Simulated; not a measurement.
Steps of a relaxation of C₂H₅GeNO, SMILES `[OH][GeH2][C]1=CN1` with RKS PBE0-D4/def2-TZVP.

```sh
$ dft run in.yaml --threads 4 --pin off --events-out ev --progress --plain --max-ram 10444MiB
```

```yaml
crystal:
  periodic: [false, false, false]
  atoms:
    - {symbol: O, position_ang: [-2.335964, -0.558022, 0.069291]}
    - {symbol: Ge, position_ang: [-0.654453, -1.204439, 0.089099]}
    - {symbol: C, position_ang: [0.607971, 0.244242, 0.174598]}
    - {symbol: C, position_ang: [1.652861, 0.933464, 0.531947]}
    - {symbol: N, position_ang: [1.187959, 1.347831, -0.798976]}
    - {symbol: H, position_ang: [-2.521106, -0.104455, -0.773310]}
    - {symbol: H, position_ang: [-0.577702, -2.036770, 1.385600]}
    - {symbol: H, position_ang: [-0.374699, -2.014200, -1.207692]}
    - {symbol: H, position_ang: [2.501772, 1.146682, 1.190871]}
    - {symbol: H, position_ang: [0.596361, 2.194667, -0.658428]}
basis:
  gaussian: {orbitals: def2-TZVP}
hamiltonian: {xc: pbe0, dispersion: d4}
relax: {f_tol: 0.005, max_steps: 150}
```

Positions (Å) and forces (eV/Å) along the path, 12 of 12 steps:

```xyz
10
step=1 energy=-62196.4063 eV
O    -2.336   -0.558    0.069    0.428    0.170   -0.678
Ge   -0.654   -1.204    0.089   -0.247    0.064    0.071
C     0.608    0.244    0.175    1.201    0.878    0.165
C     1.653    0.933    0.532   -0.771   -0.667   -0.257
N     1.188    1.348   -0.799   -0.522    0.291    0.627
H    -2.521   -0.104   -0.773    0.092   -0.324    0.617
H    -0.578   -2.037    1.386    0.002    0.114   -0.211
H    -0.375   -2.014   -1.208   -0.076    0.162    0.230
H     2.502    1.147    1.191   -0.516   -0.131   -0.387
H     0.596    2.195   -0.658    0.407   -0.555   -0.178
10
step=2 energy=-62196.4573 eV
O    -2.308   -0.538    0.059    0.224    0.003   -0.181
Ge   -0.646   -1.201    0.101   -0.182    0.136   -0.015
C     0.608    0.243    0.178    0.322    0.277   -0.079
C     1.640    0.921    0.526   -0.123   -0.114   -0.061
N     1.165    1.347   -0.792   -0.236   -0.007    0.328
H    -2.488   -0.103   -0.783    0.001   -0.087    0.181
H    -0.569   -2.035    1.382   -0.009    0.016   -0.023
H    -0.380   -1.996   -1.189    0.001   -0.005    0.024
H     2.481    1.128    1.173   -0.134   -0.029   -0.105
H     0.580    2.183   -0.651    0.136   -0.190   -0.068
10
step=3 energy=-62196.4639 eV
O    -2.296   -0.530    0.060    0.066   -0.004   -0.035
Ge   -0.644   -1.193    0.095   -0.038    0.004    0.049
C     0.613    0.244    0.177   -0.007    0.019   -0.127
C     1.640    0.918    0.526    0.062    0.027    0.053
N     1.159    1.345   -0.785   -0.061   -0.087    0.065
H    -2.492   -0.112   -0.781   -0.045    0.012   -0.002
H    -0.572   -2.023    1.376    0.004   -0.016    0.016
H    -0.379   -1.998   -1.187    0.003    0.001   -0.015
H     2.477    1.125    1.169    0.025    0.010    0.010
H     0.576    2.173   -0.648   -0.008    0.035   -0.014
10
step=4 energy=-62196.4651 eV
O    -2.292   -0.523    0.053    0.014    0.001    0.001
Ge   -0.644   -1.192    0.100   -0.005   -0.005    0.002
C     0.615    0.242    0.177   -0.003    0.009   -0.054
C     1.644    0.916    0.524    0.045   -0.004    0.070
N     1.149    1.345   -0.781   -0.027   -0.036   -0.012
H    -2.492   -0.117   -0.792   -0.021    0.004   -0.005
H    -0.574   -2.023    1.381   -0.006    0.002    0.002
H    -0.378   -1.996   -1.183    0.003   -0.010   -0.004
H     2.486    1.122    1.161    0.020    0.009    0.004
H     0.568    2.174   -0.638   -0.020    0.030   -0.005
10
step=5 energy=-62196.4657 eV
O    -2.287   -0.515    0.049   -0.020    0.014   -0.007
Ge   -0.643   -1.190    0.101    0.014   -0.014   -0.006
C     0.621    0.241    0.176    0.011    0.010   -0.012
C     1.651    0.914    0.524   -0.007   -0.012    0.030
N     1.141    1.349   -0.776    0.010   -0.004   -0.024
H    -2.499   -0.127   -0.803    0.003   -0.008    0.010
H    -0.580   -2.018    1.385   -0.004    0.005   -0.001
H    -0.377   -2.000   -1.179   -0.001   -0.003    0.004
H     2.498    1.117    1.155    0.005    0.007   -0.008
H     0.559    2.177   -0.627   -0.011    0.005    0.015
10
step=6 energy=-62196.4655 eV rejected
O    -2.287   -0.514    0.048   -0.021    0.016   -0.002
Ge   -0.644   -1.191    0.100    0.035   -0.006   -0.019
C     0.623    0.239    0.171   -0.027   -0.032    0.007
C     1.650    0.912    0.526    0.033    0.037    0.004
N     1.143    1.353   -0.773   -0.008   -0.040   -0.066
H    -2.497   -0.127   -0.805   -0.001   -0.005    0.005
H    -0.581   -2.016    1.386   -0.004    0.003    0.003
H    -0.379   -2.004   -1.178   -0.003   -0.006    0.005
H     2.500    1.121    1.150    0.016   -0.011    0.041
H     0.556    2.176   -0.622   -0.019    0.044    0.023
10
step=7 energy=-62196.4658 eV
O    -2.287   -0.513    0.049   -0.001    0.002    0.001
Ge   -0.643   -1.190    0.100    0.002   -0.001    0.000
C     0.622    0.241    0.174    0.004    0.001   -0.010
C     1.651    0.914    0.524    0.002    0.000    0.007
N     1.141    1.350   -0.776    0.001   -0.001   -0.004
H    -2.499   -0.128   -0.804   -0.002   -0.001   -0.002
H    -0.581   -2.016    1.385   -0.001    0.002    0.000
H    -0.377   -2.003   -1.179   -0.002   -0.004    0.000
H     2.499    1.118    1.154    0.002    0.001    0.001
H     0.557    2.177   -0.624   -0.005    0.000    0.006
10
step=8 energy=-62196.4660 eV
O    -2.284   -0.507    0.045   -0.006    0.006   -0.003
Ge   -0.642   -1.190    0.100    0.001    0.004   -0.004
C     0.626    0.239    0.170    0.003   -0.014    0.007
C     1.655    0.911    0.522   -0.005    0.006   -0.011
N     1.136    1.357   -0.773   -0.003    0.012    0.000
H    -2.500   -0.136   -0.814    0.006   -0.005    0.006
H    -0.584   -2.010    1.389    0.000    0.002    0.000
H    -0.380   -2.010   -1.175    0.001   -0.001    0.002
H     2.507    1.115    1.148   -0.003   -0.004    0.003
H     0.549    2.180   -0.610    0.005   -0.004    0.000
10
step=9 energy=-62196.4660 eV
O    -2.281   -0.502    0.041   -0.006    0.002   -0.010
Ge   -0.642   -1.190    0.100    0.007    0.006    0.001
C     0.629    0.236    0.167    0.003    0.000    0.006
C     1.658    0.909    0.519   -0.006    0.008   -0.018
N     1.130    1.363   -0.770    0.007    0.001    0.008
H    -2.498   -0.140   -0.821    0.006   -0.005    0.009
H    -0.586   -2.004    1.393   -0.001   -0.001   -0.002
H    -0.380   -2.017   -1.170   -0.005    0.000    0.002
H     2.511    1.111    1.142   -0.002   -0.005    0.002
H     0.544    2.184   -0.597   -0.002   -0.006    0.002
10
step=10 energy=-62196.4660 eV
O    -2.280   -0.500    0.038   -0.001    0.005   -0.006
Ge   -0.641   -1.190    0.100   -0.006   -0.010    0.004
C     0.631    0.235    0.166   -0.001   -0.007    0.003
C     1.660    0.908    0.516    0.001    0.001    0.005
N     1.126    1.368   -0.768   -0.004    0.007   -0.005
H    -2.494   -0.143   -0.827    0.000    0.000    0.004
H    -0.589   -2.001    1.395    0.004    0.003    0.002
H    -0.383   -2.024   -1.166    0.004    0.005   -0.003
H     2.516    1.108    1.137    0.000   -0.001   -0.002
H     0.538    2.186   -0.588    0.003   -0.003   -0.002
10
step=11 energy=-62196.4661 eV
O    -2.280   -0.500    0.037    0.001   -0.001    0.004
Ge   -0.642   -1.190    0.101   -0.003    0.004   -0.006
C     0.630    0.235    0.167    0.003   -0.002    0.003
C     1.660    0.908    0.516    0.000    0.000    0.005
N     1.125    1.367   -0.768   -0.007    0.004   -0.001
H    -2.493   -0.141   -0.827    0.000    0.000    0.000
H    -0.588   -2.001    1.397   -0.001   -0.001   -0.002
H    -0.382   -2.020   -1.167    0.001   -0.003    0.002
H     2.515    1.108    1.137    0.000    0.000   -0.002
H     0.537    2.185   -0.588    0.005   -0.001   -0.002
10
step=12 energy=-62196.4661 eV
O    -2.280   -0.501    0.038    0.000    0.000   -0.001
Ge   -0.642   -1.190    0.101    0.000    0.000    0.000
C     0.630    0.235    0.167    0.002    0.002    0.000
C     1.659    0.908    0.516   -0.002    0.000   -0.002
N     1.126    1.366   -0.769    0.001   -0.001    0.003
H    -2.493   -0.139   -0.825    0.000    0.000    0.001
H    -0.588   -2.003    1.395   -0.001    0.000    0.000
H    -0.381   -2.020   -1.167    0.000    0.000    0.000
H     2.514    1.108    1.138    0.000    0.000   -0.001
H     0.538    2.185   -0.591    0.000   -0.001    0.000
```

Hardware: 4 threads of an Arm Neoverse V1 on a shared host. Wall time 46 s, peak host memory 0.56 GiB.
